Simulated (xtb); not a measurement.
HCl2OZr, charge +1, singlet, at a GFN2-xTB geometry of the parent state (such geometries of metal compounds can be far from the true shape) (the multiplicity is a formal guess); GFN0-xTB (xtb).

Here is a job for xtb.
```
$ xtb mol.xyz --gfn 0 --chrg 1 --uhf 0 --json

# file mol.xyz
5

Zr     0.27320782    -0.10491578     0.18567187
Cl    -1.68830547    -1.18329808    -0.07459920
Cl     0.09185811     1.79635712    -1.01034545
O      1.71735808    -0.65949052     1.16711550
H      2.47242749    -0.94944817     1.68026021
```

The log (banner, timings and long lists left out):

```
   ID    Z sym.   atoms
    1   40 Zr     1
    2   17 Cl     2, 3
    3    8 O      4
    4    1 H      5

           -------------------------------------------------
          |                Calculation Setup                |
           -------------------------------------------------

           -------------------------------------------------
          |                 G F N 0 - x T B                 |
           -------------------------------------------------

          ...................................................
          :                      SETUP                      :
          :.................................................:
          :  # basis functions                  36          :
          :  # atomic orbitals                  33          :
          :  # shells                           13          :
          :  # electrons                        24          :
          :  electronic temp.          300.0000000     K    :
          :  accuracy                    1.0000000          :
          :  -> integral cutoff          0.2500000E+02      :
          :  -> integral neglect         0.1000000E-07      :
          ...................................................

         :::::::::::::::::::::::::::::::::::::::::::::::::::::
         ::                     SUMMARY                     ::
         :::::::::::::::::::::::::::::::::::::::::::::::::::::
         :: total energy             -12.400742580133 Eh    ::
         :: gradient norm              0.034342731592 Eh/a0 ::
         :: HOMO-LUMO gap              3.680743995490 eV    ::
         ::.................................................::
         :: H0 energy                -13.590287651505 Eh    ::
         :: repulsion energy           0.059861903001 Eh    ::
         :: electrostat energy         1.130873973847 Eh    ::
         :: -> Gsolv                   0.000000000000 Eh    ::
         ::    -> Gsasa                0.000000000000 Eh    ::
         ::    -> Gshift               0.000000000000 Eh    ::
         :: dispersion energy         -0.001190805477 Eh    ::
         :: short-range corr.          0.000000000000 Eh    ::
         :: add. restraining           0.000000000000 Eh    ::
         :: total charge               1.000000000000 e     ::
         :::::::::::::::::::::::::::::::::::::::::::::::::::::

           -------------------------------------------------
          |                Property Printout                |
[...]
        17                         -0.2138164              -5.8182
        18                         -0.1642341              -4.4690
        19                         -0.0659417              -1.7944
        20                         -0.0655370              -1.7834
        21                         -0.0653673              -1.7787
        22                         -0.0651451              -1.7727
        23                         -0.0643053              -1.7498
       ...                                ...                  ...
        33                          0.7397409              20.1294
      -------------------------------------------------------------
                  HL-Gap            0.1352649 Eh            3.6807 eV
             Fermi-level            0.0000000 Eh            0.0000 eV

     #   Z          covCN         q      C6AA      α(0)
     1  40 Zr       2.180     1.383   387.703    45.652
     2  17 Cl       0.735    -0.092    99.872    15.274
     3  17 Cl       0.735    -0.092    99.872    15.274
     4   8 O        1.508    -0.791    30.176     7.421
     5   1 H        0.813     0.592     0.248     0.782

 Mol. C6AA /au·bohr⁶  :       2010.265719
 Mol. C8AA /au·bohr⁸  :     161825.524317
 Mol. α(0) /au        :         84.403915

Wiberg/Mayer (AO) data.
largest (>0.10) Wiberg bond orders for each atom

 ---------------------------------------------------------------------------
     #   Z sym  total        # sym  WBO       # sym  WBO       # sym  WBO
 ---------------------------------------------------------------------------
     1  40 Zr   2.450 --     4 O    0.992     3 Cl   0.717     2 Cl   0.717
     2  17 Cl   0.740 --     1 Zr   0.717
     3  17 Cl   0.740 --     1 Zr   0.717
     4   8 O    1.974 --     1 Zr   0.992     5 H    0.956
     5   1 H    0.980 --     4 O    0.956
 ---------------------------------------------------------------------------

Topologies differ in total number of bonds
Writing topology from bond orders to xtbtopo.mol

 dipole moment from electron density (au)
     X       Y       Z
   2.0646  -0.7928   1.4031  total (Debye):    6.657

           -------------------------------------------------
          | TOTAL ENERGY              -12.400742580133 Eh   |
          | GRADIENT NORM               0.034342731592 Eh/α |
          | HOMO-LUMO GAP               3.680743995490 eV   |
           -------------------------------------------------

normal termination of xtb
```
